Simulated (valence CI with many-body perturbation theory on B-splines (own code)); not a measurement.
## E1 line list for Hs²⁶⁺

Method: configuration interaction combined with many-body perturbation theory (CI+MBPT): four valence electrons over a frozen Dirac-Fock core [Xe] 4f14 5d10, radial functions for each j: 7 s, 7 p, 7 d, 7 f, 4 g, 2 h, with the one-electron correlation potential Σ1 (screened to all orders), the two-electron term Σ2, the three-electron term Σ3, Breit, model QED; selected single and double excitations, second order for the rest, scaled by the run's own slope (own B-spline code, finite nucleus).

No measured spectrum was set against this ion. As an estimate, large intervals hold to a few tenths of a per cent, small ones and those within an open d or f shell to about a per cent. The start configuration was taken from a lighter ion of the sequence.

Lines 151 to 200 of 553 in falling wavelength, among levels below 277980 cm⁻¹, chosen from the strongest by gf and those to the six lowest levels. Wavelengths and rates use the calculated energies. Electric multipoles are in the length gauge, E1 and E2 with the static RPA response of the core. Weak lines are less certain than strong ones. Lines between different terms over intervals too small for the method are left out, as are lines whose strength nearly cancels. Where a level lies close to another of its J and parity, the split of strength between their lines is uncertain. The highest levels of a list are the least certain.

Levels are named by their leading jj configuration (3d3/2^4 stands for four electrons in 3d with j = 3/2), which in mixed levels can hold well under half, so a name can repeat and another be missing. Letters in brackets count levels of one name in rising energy.

| λ vac (Å) | Upper | Lower | A (s⁻¹) | S (a.u.) with core polarisation | S without |
| --- | --- | --- | --- | --- | --- |
| 1738 | (5f7/2^3 6s) J=4 [b] | (5f5/2^2 5f7/2^2) J=3 [e] | 9.53e+03 | 2.22e-04 | 3.26e-04 |
| 1727 | (5f5/2 5f7/2^2 6s) J=7 [c] | (5f5/2 5f7/2 6s^2) J=6 | 2.11e+04 | 8.06e-04 | 1.19e-03 |
| 1723 | (5f5/2 5f7/2^3) J=7 [b] | (5f5/2 5f7/2^2 6s) J=6 [d] | 1.44e+04 | 5.44e-04 | 8.08e-04 |
| 1712 | (5f5/2 5f7/2^2 6s) J=6 [d] | (5f5/2^3 5f7/2) J=7 | 9.60e+03 | 3.09e-04 | 4.54e-04 |
| 1708 | (5f5/2^2 5f7/2^2) J=3 [e] | (5f5/2 5f7/2^2 6s) J=4 [a] | 3.05e+04 | 5.24e-04 | 7.69e-04 |
| 1707 | (5f5/2 5f7/2 6s^2) J=4 | (5f5/2^3 6s) J=5 | 1.73e+04 | 3.82e-04 | 5.67e-04 |
| 1697 | (5f5/2^2 5f7/2^2) J=3 [a] | (5f5/2^2 5f7/2 6s) J=3 [b] | 2.04e+04 | 3.43e-04 | 5.08e-04 |
| 1667 | (5f7/2^3 6s) J=5 [b] | (5f5/2^3 5f7/2) J=6 [b] | 1.08e+04 | 2.70e-04 | 3.97e-04 |
| 1665 | (5f5/2^2 5f7/2^2) J=8 [b] | (5f5/2^2 5f7/2 6s) J=7 [b] | 1.38e+04 | 5.34e-04 | 7.89e-04 |
| 1662 | (5f7/2^4) J=5 | (5f7/2^3 6s) J=5 [b] | 1.85e+04 | 4.60e-04 | 6.77e-04 |
| 1658 | (5f5/2 5f7/2^3) J=5 [d] | (5f7/2^3 6s) J=6 | 1.36e+04 | 3.37e-04 | 4.94e-04 |
| 1643 | (5f7/2^3 6s) J=6 | (5f7/2^2 6s^2) J=6 | 1.11e+04 | 3.15e-04 | 4.54e-04 |
| 1641 | (5f5/2^3 5f7/2) J=6 [b] | (5f5/2^2 5f7/2 6s) J=6 [b] | 9.63e+03 | 2.73e-04 | 3.99e-04 |
| 1635 | (5f5/2^2 5f7/2^2) J=8 [c] | (5f5/2 5f7/2^2 6s) J=8 [a] | 1.66e+04 | 6.09e-04 | 8.91e-04 |
| 1633 | (5f5/2 5f7/2^2 6s) J=5 [b] | (5f5/2 5f7/2 6s^2) J=4 | 1.70e+04 | 4.03e-04 | 6.00e-04 |
| 1631 | (5f5/2 5f7/2^3) J=3 [b] | (5f5/2 5f7/2^2 6s) J=2 [d] | 3.28e+04 | 4.92e-04 | 7.25e-04 |
| 1630 | (5f5/2^2 5f7/2 6s) J=3 [c] | (5f5/2^2 6s^2) J=2 | 9.15e+03 | 1.37e-04 | 2.02e-04 |
| 1628 | (5f5/2^2 5f7/2^2) J=5 [e] | (5f5/2 5f7/2^2 6s) J=4 [c] | 1.95e+04 | 4.56e-04 | 6.72e-04 |
| 1624 | (5f5/2 5f7/2^3) J=8 [b] | (5f7/2^3 6s) J=8 | 7.84e+04 | 2.81e-03 | 4.13e-03 |
| 1609 | (5f5/2^2 5f7/2^2) J=3 [a] | (5f5/2^2 5f7/2 6s) J=4 [b] | 5.24e+04 | 7.54e-04 | 1.10e-03 |
| 1602 | (5f5/2^3 5f7/2) J=4 [c] | (5f5/2^2 5f7/2 6s) J=5 [b] | 3.27e+04 | 5.98e-04 | 8.76e-04 |
| 1601 | (5f7/2^4) J=2 | (5f7/2^3 6s) J=2 [a] | 3.35e+04 | 3.39e-04 | 5.07e-04 |
| 1594 | (5f5/2^3 5f7/2) J=2 [a] | (5f5/2^3 6s) J=2 [a] | 8.26e+03 | 8.25e-05 | 1.22e-04 |
| 1591 | (5f5/2 5f7/2^3) J=2 [a] | (5f5/2 5f7/2^2 6s) J=1 [a] | 2.04e+04 | 2.02e-04 | 3.02e-04 |
| 1590 | (5f5/2 5f7/2^3) J=3 [c] | (5f5/2 5f7/2^2 6s) J=4 [e] | 1.65e+04 | 2.29e-04 | 3.35e-04 |
| 1559 | (5f5/2 5f7/2^3) J=6 [a] | (5f5/2 5f7/2^2 6s) J=5 [c] | 8.66e+03 | 2.10e-04 | 3.05e-04 |
| 1557 | (5f5/2^2 5f7/2^2) J=3 [b] | (5f5/2^2 5f7/2 6s) J=4 [b] | 1.56e+04 | 2.04e-04 | 2.96e-04 |
| 1555 | (5f5/2 5f7/2^3) J=8 [a] | (5f5/2 5f7/2^2 6s) J=8 [a] | 8.44e+03 | 2.66e-04 | 3.88e-04 |
| 1547 | (5f7/2^3 6s) J=6 | (5f5/2^2 5f7/2^2) J=6 [a] | 1.19e+04 | 2.83e-04 | 4.14e-04 |
| 1537 | (5f5/2^3 5f7/2) J=3 [b] | (5f5/2^3 6s) J=2 [a] | 5.57e+03 | 6.98e-05 | 9.79e-05 |
| 1536 | (5f5/2 5f7/2^3) J=2 [d] | (5f5/2 5f7/2^2 6s) J=3 [e] | 3.49e+04 | 3.13e-04 | 4.55e-04 |
| 1530 | (5f5/2^2 5f7/2^2) J=5 [c] | (5f5/2^2 5f7/2 6s) J=4 [d] | 1.71e+04 | 3.33e-04 | 4.89e-04 |
| 1525 | (5f5/2^2 5f7/2^2) J=5 [e] | (5f5/2 5f7/2^2 6s) J=4 [b] | 1.48e+04 | 2.85e-04 | 4.21e-04 |
| 1523 | (5f5/2^2 5f7/2^2) J=7 [c] | (5f5/2 5f7/2^2 6s) J=8 [a] | 2.32e+04 | 6.07e-04 | 8.90e-04 |
| 1522 | (5f5/2 5f7/2^2 6s) J=6 [d] | (5f5/2 5f7/2 6s^2) J=6 | 1.33e+04 | 3.00e-04 | 4.29e-04 |
| 1520 | (5f5/2 5f7/2^3) J=4 [b] | (5f5/2 5f7/2^2 6s) J=4 [d] | 1.56e+04 | 2.43e-04 | 3.54e-04 |
| 1520 | (5f5/2^2 5f7/2^2) J=5 [d] | (5f5/2^2 5f7/2 6s) J=4 [d] | 3.66e+04 | 6.98e-04 | 1.02e-03 |
| 1515 | (5f5/2 5f7/2^3) J=6 [b] | (5f5/2 5f7/2^2 6s) J=5 [d] | 1.52e+04 | 3.40e-04 | 5.00e-04 |
| 1507 | (5f5/2^2 5f7/2 6s) J=4 [b] | (5f5/2^2 6s^2) J=4 | 1.56e+04 | 2.38e-04 | 3.57e-04 |
| 1499 | (5f5/2 5f7/2^3) J=3 [d] | (5f5/2 5f7/2^2 6s) J=3 [e] | 2.78e+04 | 3.24e-04 | 4.71e-04 |
| 1490 | (5f5/2 5f7/2^3) J=10 | (5f5/2 5f7/2^2 6s) J=9 | 6.91e+03 | 2.37e-04 | 3.42e-04 |
| 1487 | (5f5/2 5f7/2 6s^2) J=1 | (5f5/2^3 6s) J=2 [a] | 2.73e+04 | 1.33e-04 | 1.96e-04 |
| 1480 | (5f5/2^3 5f7/2) J=2 [a] | (5f5/2^3 6s) J=1 | 2.32e+04 | 1.85e-04 | 2.69e-04 |
| 1469 | (5f5/2^2 5f7/2^2) J=4 [g] | (5f5/2 5f7/2^2 6s) J=5 [e] | 5.35e+04 | 7.54e-04 | 1.10e-03 |
| 1449 | (5f7/2^3 6s) J=3 [b] | (5f5/2^2 5f7/2^2) J=4 [e] | 1.75e+04 | 1.84e-04 | 2.70e-04 |
| 1444 | (5f5/2 5f7/2^3) J=4 [e] | (5f5/2 5f7/2^2 6s) J=4 [g] | 1.28e+04 | 1.72e-04 | 2.55e-04 |
| 1440 | (5f5/2^2 5f7/2^2) J=7 [b] | (5f5/2^2 5f7/2 6s) J=7 [b] | 1.20e+04 | 2.66e-04 | 3.99e-04 |
| 1438 | (5f5/2^2 5f7/2 6s) J=3 [b] | (5f5/2^2 6s^2) J=4 | 3.02e+03 | 3.10e-05 | 4.76e-05 |
| 1429 | (5f5/2^2 5f7/2 6s) J=4 [c] | (5f5/2^2 6s^2) J=4 | 3.47e+03 | 4.50e-05 | 6.78e-05 |
| 1429 | (5f5/2 5f7/2^3) J=7 [a] | (5f5/2 5f7/2^2 6s) J=7 [a] | 8.27e+03 | 1.79e-04 | 2.64e-04 |

Cost: the run behind this took 4.9 min on one thread of Intel Xeon at 2.3 GHz. The host was shared with other jobs.
